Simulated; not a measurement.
Results of a calculation; reference values are marked as such.
Br+, configuration [Ar] 3d10 4s2 4p4.

Level of theory: Dirac Kohn-Sham, exchange-only B88, spin-unpolarised, spherical densities, point nucleus; open shells fill j = l - 1/2 first (a radial shooting solver on a logarithmic mesh with Libxc functionals).

Energy parts (hartree):
| part | energy |
|---|---|
| total | -2604.92230 |
| kinetic | 2672.77152 |
| electron-nucleus | -6281.08073 |
| Hartree | 1094.02072 |
| exchange | -90.63381 |

Orbitals (lengths in bohr, moments of r in powers of bohr; r(90%) holds 90 % of the orbital's charge):
| orbital | occ. | eigenvalue (hartree) | <r> | r(90%) | small-component weight |
|---|---|---|---|---|---|
| 1s1/2 | 2 | -489.7480 | 0.04274 | 0.0764 | 1.61e-02 |
| 2s1/2 | 2 | -64.03763 | 0.1893 | 0.293 | 3.18e-03 |
| 2p1/2 | 2 | -57.71354 | 0.1627 | 0.266 | 3.18e-03 |
| 2p3/2 | 4 | -55.96641 | 0.1666 | 0.272 | 3.10e-03 |
| 3s1/2 | 2 | -9.09913 | 0.5514 | 0.822 | 7.66e-04 |
| 3p1/2 | 2 | -6.90110 | 0.5571 | 0.851 | 7.15e-04 |
| 3p3/2 | 4 | -6.64955 | 0.5676 | 0.867 | 6.95e-04 |
| 3d3/2 | 4 | -2.83590 | 0.5880 | 0.970 | 5.74e-04 |
| 3d5/2 | 6 | -2.79596 | 0.5921 | 0.976 | 5.68e-04 |
| 4s1/2 | 2 | -1.07620 | 1.636 | 2.43 | 1.19e-04 |
| 4p1/2 | 2 | -0.61728 | 1.952 | 2.97 | 8.46e-05 |
| 4p3/2 | 2 | -0.59645 | 1.991 | 3.03 | 8.16e-05 |

The highest occupied level is 4p3/2 at -16.230 eV. For comparison, the ionisation energy in NIST's Atomic Spectra Database is 21.591 eV (measured). In exact Kohn-Sham theory the highest level is minus the ionisation energy, but local and semilocal functionals leave it too shallow, through self-interaction and a potential that decays too fast; potentials with the right tail come closer. The density falls to 0.001 e/bohr^3 at r = 3.85 bohr. Summed over all electrons, <r^2> = 31.74 bohr^2, which gives a Langevin (diamagnetic) susceptibility term of -25.1 x 10^-6 cm^3/mol.

Beside tabulated values, note that spin-unpolarised runs miss the spin-polarisation part of the exchange energy of open shells.

The run behind this took 0.14 s of wall time on one thread (processor not recorded).
